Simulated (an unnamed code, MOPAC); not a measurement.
System: C$_{2}$H$_{6}$FGe, charge 0, multiplicity 2. SMILES: [Ge]([F])([CH3])[CH3]

Atoms: C1, Ge2, C3, F4, H5, H6, H7, H8, H9, H10. Bonds: C1-Ge2, C1-H5, C1-H6, C1-H7, Ge2-C3, Ge2-F4, C3-H8, C3-H9, C3-H10.

Bond lengths (Å) and angles (degrees) optimised at PM3 with MOPAC; MNDO with MOPAC; HF/STO-3G with the unnamed code; HF/3-21G with the unnamed code; PBE/6-31G* with LANL2DZ past Ar with the unnamed code; B3LYP/LANL2DZ with the unnamed code, each started from the B3LYP-D3(BJ)/def2-TZVP structure (unnamed code) of the last column. A row stands for all coordinates that are equal there; 8 of 13 kinds are shown. 6-31G* holds six Cartesian d functions. No wavenumbers were computed at MNDO, HF/STO-3G, PBE/6-31G* with LANL2DZ past Ar, B3LYP/LANL2DZ, so these may be saddle points.

```json
[
 {"coordinate": "C1-Ge2", "PM3": "1.913", "MNDO": "1.930", "HF/STO-3G": "1.908", "HF/3-21G": "1.961", "PBE/6-31G* with LANL2DZ past Ar": "1.998", "B3LYP/LANL2DZ": "1.983", "B3LYP-D3(BJ)/def2-TZVP": "1.980"},
 {"coordinate": "C1-H5", "PM3": "1.092", "MNDO": "1.106", "HF/STO-3G": "1.082", "HF/3-21G": "1.085", "PBE/6-31G* with LANL2DZ past Ar": "1.102", "B3LYP/LANL2DZ": "1.096", "B3LYP-D3(BJ)/def2-TZVP": "1.090"},
 {"coordinate": "C1-H6", "PM3": "1.092", "MNDO": "1.107", "HF/STO-3G": "1.082", "HF/3-21G": "1.083", "PBE/6-31G* with LANL2DZ past Ar": "1.101", "B3LYP/LANL2DZ": "1.095", "B3LYP-D3(BJ)/def2-TZVP": "1.088"},
 {"coordinate": "C1-H7", "PM3": "1.093", "MNDO": "1.107", "HF/STO-3G": "1.084", "HF/3-21G": "1.086", "PBE/6-31G* with LANL2DZ past Ar": "1.104", "B3LYP/LANL2DZ": "1.098", "B3LYP-D3(BJ)/def2-TZVP": "1.092"},
 {"coordinate": "Ge2-F4", "PM3": "1.713", "MNDO": "1.739", "HF/STO-3G": "1.692", "HF/3-21G": "1.711", "PBE/6-31G* with LANL2DZ past Ar": "1.762", "B3LYP/LANL2DZ": "1.809", "B3LYP-D3(BJ)/def2-TZVP": "1.775"},
 {"coordinate": "C1-Ge2-C3", "PM3": "121.7", "MNDO": "114.0", "HF/STO-3G": "109.7", "HF/3-21G": "109.8", "PBE/6-31G* with LANL2DZ past Ar": "110.8", "B3LYP/LANL2DZ": "112.7", "B3LYP-D3(BJ)/def2-TZVP": "112.7"},
 {"coordinate": "C1-Ge2-F4", "PM3": "115.7", "MNDO": "108.5", "HF/STO-3G": "106.8", "HF/3-21G": "109.2", "PBE/6-31G* with LANL2DZ past Ar": "106.7", "B3LYP/LANL2DZ": "103.8", "B3LYP-D3(BJ)/def2-TZVP": "103.8"},
 {"coordinate": "Ge2-C1-H5", "PM3": "110.7", "MNDO": "111.7", "HF/STO-3G": "111.4", "HF/3-21G": "108.9", "PBE/6-31G* with LANL2DZ past Ar": "109.4", "B3LYP/LANL2DZ": "111.1", "B3LYP-D3(BJ)/def2-TZVP": "110.1"}
]
```

Mean signed difference of all 9 bond lengths from B3LYP-D3(BJ)/def2-TZVP: PM3 -0.020 Å, MNDO -0.004 Å, HF/STO-3G -0.030 Å, HF/3-21G -0.014 Å, PBE/6-31G* with LANL2DZ past Ar 0.011 Å, B3LYP/LANL2DZ 0.009 Å.
